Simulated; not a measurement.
All-electron atom: the tantalum ion Ta3+ in [Xe] 4f14 5d2. Method: scalar-relativistic Kohn-Sham, BLYP, spin-polarised, spherical densities, finite nucleus; open shells are filled with parallel spins first (spin-orbit coupling, left out, can overturn this in heavy ions); Fermi nuclear charge, rms radius 5.3507 fm; computed with a radial shooting solver on a logarithmic mesh with Libxc functionals.

X-ray form factor f0, the Fourier transform of the density (f0(0) = 70):

sin(theta)/lambda (1/angstrom)  f0 (electrons)
0.05                                    69.365
0.1                                     67.572
0.15                                    64.905
0.2                                     61.706
0.25                                    58.277
0.3                                     54.839
0.4                                     48.416
0.5                                     42.870
0.6                                     38.161
0.8                                     30.635
1                                       25.021
1.25                                    20.206
1.5                                     17.198
2                                       13.617

Time and hardware: the run behind this took 0.35 s of wall time on one thread (processor not recorded).
